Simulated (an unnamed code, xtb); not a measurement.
PBE against PBE0 for HMDS, multiplicity 1. Each level is taken at its own relaxed geometries (xtb for GFN2-xTB; the unnamed code for the rest; where no basis is named, def2-SVP; DFT functionals carry a dispersion term only where D3 is named).

The structure compared is the lowest at PBE0 among those that both levels reach and that pass the checks made (modes over 15 cm⁻¹, clear bonding, no singlet with degenerate open orbitals and, where defined, T1 under 0.022 for singlets or 0.03 for open shells and <S²> within 0.1 of the pure value). Its geometry at PBE:

```xyz
28

C      0.5926    -2.6365     0.6864
Si     0.0693    -0.9301     1.3301
C     -1.0572    -1.1554     2.8365
C      1.6243     0.0388     1.8152
N     -0.8475    -0.0288     0.1212
Si    -0.3680     0.9199    -1.2874
C      1.0501     0.0523    -2.1974
C      0.1993     2.6636    -0.7999
C     -1.8836     1.0550    -2.4162
H     -0.2928    -3.2369     0.3912
H      1.2449    -2.5432    -0.2064
H      1.1520    -3.2091     1.4560
H     -1.3618    -0.1774     3.2626
H     -1.9793    -1.7144     2.5712
H     -0.5428    -1.7291     3.6352
H      2.2126    -0.5147     2.5765
H      1.3612     1.0300     2.2379
H      2.2911     0.2086     0.9443
H     -1.8618    -0.0630     0.2665
H      1.3636     0.6365    -3.0876
H      0.7461    -0.9583    -2.5390
H      1.9438    -0.0643    -1.5495
H      0.4814     3.2648    -1.6898
H     -0.6061     3.2064    -0.2630
H      1.0801     2.6226    -0.1262
H     -1.6527     1.6540    -3.3214
H     -2.7297     1.5538    -1.8981
H     -2.2293     0.0548    -2.7492
```
Charge 0, spin multiplicity 1.

```csv
quantity,GFN2-xTB,PBE,PBE0
mean C–H bond (Å),1.085,1.110,…
mean C–Si bond (Å),1.906,1.896,…
mean N–H bond (Å),1.007,1.025,…
mean N–Si bond (Å),1.743,1.765,…
highest mode (cm⁻¹),3472,3498,…
harmonic zero-point energy (kcal/mol),149.14,144.78,…
```

### Question
Estimate the withheld PBE0 values from the levels shown.

### Answer

- mean C–H bond (Å), PBE0: 1.102
- mean C–Si bond (Å), PBE0: 1.884
- mean N–H bond (Å), PBE0: 1.017
- mean N–Si bond (Å), PBE0: 1.751
- highest mode (cm⁻¹), PBE0: 3616
- harmonic zero-point energy (kcal/mol), PBE0: 149.30

PBE − PBE0: mean C–H bond (Å) +0.008; mean C–Si bond (Å) +0.012; mean N–H bond (Å) +0.009; mean N–Si bond (Å) +0.014; highest mode (cm⁻¹) -118; harmonic zero-point energy (kcal/mol) -4.52.

The ab initio and DFT runs are restricted. PBE started from a stationary point reached with GFN2-xTB; PBE0 started from a stationary point reached with GFN2-xTB. Only some starts were tried; other isomers or loose complexes may lie lower. Modes are matched by rank, not by symmetry. 

PBE0 is itself an approximate functional, so these are differences between two approximations. Differences are taken before rounding.
Bonds are judged by distance (1.2 times the sum of covalent radii, 1.32 for bridging hydrogen, 1.5 where pieces are held stiffly; atoms across a flat four-ring of two O, N, S or halogen bridges, and doubly bridged s-block atoms, are not joined).
